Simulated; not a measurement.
Values are calculated unless marked as measured or tabulated.
Cr, 24 electrons, occupied as [Ne] 3s2 3p5 3d5 4s2 (not the ground configuration). Level of theory: scalar-relativistic Kohn-Sham, BLYP, spin-unpolarised, spherical densities, finite nucleus; Fermi nuclear charge, rms radius 3.6452 fm (a radial shooting solver on a logarithmic mesh with Libxc functionals).

Local quantities along the radius. ELF = 1/(1 + alpha^2) is the electron localisation function; alpha = (tau - tau_W)/tau_unif compares the Pauli kinetic energy density with that of the uniform gas; -r V(r) is the screened charge that the Kohn-Sham potential presents (atomic units); 4 pi r^2 rho is in e/bohr; s = |grad rho|/(2 (3 pi^2)^(1/3) rho^(4/3)) is the reduced gradient. tau is taken from the large components.

r (bohr)    ELF    alpha  -r V(r)  4 pi r^2 rho       s
0.003188  1.000  0.01538    23.77         1.116  0.4534
0.003682  1.000  0.01572    23.73         1.447  0.4473
0.004252  1.000  0.01618    23.68         1.870  0.4430
0.00491   1.000  0.01677    23.63         2.406  0.4404
0.005671  1.000  0.01752    23.56         3.080  0.4394
0.006497  1.000  0.01841    23.49         3.869  0.4399
0.007503  1.000  0.01960    23.41         4.895  0.4421
0.008666  1.000  0.02109    23.31         6.147  0.4461
0.01001   0.999  0.02299    23.19         7.653  0.4519
0.01156   0.999  0.02543    23.06         9.434  0.4597
0.01335   0.999  0.02860    22.91         11.50  0.4698
0.01529   0.999  0.03252    22.75         13.70  0.4817
0.01766   0.999  0.03805    22.56         16.24  0.4972
0.0204    0.998  0.04563    22.34         18.93  0.5161
0.02356   0.997  0.05629    22.08         21.64  0.5390
0.0272    0.995  0.07171    21.80         24.19  0.5664
0.03117   0.991  0.09313    21.50         26.26  0.5971
0.03599   0.984   0.1276    21.15         27.87  0.6349
0.04157   0.968   0.1822    20.75         28.68  0.6778
0.04801   0.932   0.2712    20.32         28.57  0.7239
0.05544   0.852   0.4174    19.84         27.56  0.7673
0.06352   0.712   0.6365    19.34         25.99  0.7948
0.07336   0.513   0.9740    18.77         24.07  0.7889
0.08472   0.348    1.369    18.14         22.47  0.7221
0.09784   0.273    1.633    17.46         21.79  0.5895
0.113     0.290    1.566    16.74         22.43  0.4348
0.1295    0.388    1.256    16.04         24.29  0.3298
0.1495    0.553   0.8996    15.26         27.10  0.2928
0.1727    0.705   0.6462    14.43         29.83  0.3196
0.1994    0.798   0.5038    13.56         31.28  0.3872
0.2303    0.834   0.4468    12.67         30.53  0.4821
0.266     0.819   0.4702    11.76         27.32  0.5998
0.3047    0.731   0.6063    10.89         22.61  0.7254
0.3519    0.500   0.9999    9.968         17.19  0.8387
0.4064    0.239    1.784    9.040         12.86  0.8257
0.4694    0.151    2.367    8.105         10.67  0.5855
0.5421    0.229    1.837    7.218         10.64  0.3103
0.621     0.450    1.106    6.448         11.75  0.2345
0.7172    0.665   0.7093    5.619         12.82  0.2984
0.8283    0.748   0.5800    4.799         12.76  0.4151
0.9566    0.743   0.5885    4.036         11.32  0.5499
1.105     0.668   0.7045    3.360         8.963  0.6969
1.266     0.532   0.9384    2.809         6.578  0.8403
1.462     0.351    1.361    2.318         4.453  0.9711
1.688     0.217    1.902    1.917         2.976   1.031
1.95      0.169    2.219    1.593         2.083  0.9949
2.252     0.198    2.010    1.334         1.566  0.9318
2.58      0.297    1.539    1.137         1.244  0.9366
2.979     0.455    1.094   0.9651        0.9616   1.047
3.44      0.606   0.8064   0.8192        0.6986   1.267
3.973     0.705   0.6466   0.6968        0.4618   1.614
4.589     0.753   0.5725   0.5952        0.2716   2.143
5.3       0.759   0.5635   0.5075        0.1393   2.976
6.072     0.725   0.6159   0.4260       0.06420   4.249
7.012     0.633   0.7622   0.3399       0.02377   6.530
8.098     0.465    1.073   0.2720      0.007221   10.66
9.352     0.249    1.736   0.2184      0.001760   18.66
10.8      0.086    3.268   0.1732     0.0003342   35.46

On this mesh the ELF has minima near r = 0.098, 0.47, 1.9 bohr, which separate the shells, and maxima near 0.23 (0.83), 0.83 (0.75), 5.3 (0.76).

Time and hardware: the calculation behind this needed 0.14 s of wall time on one thread (processor not recorded).
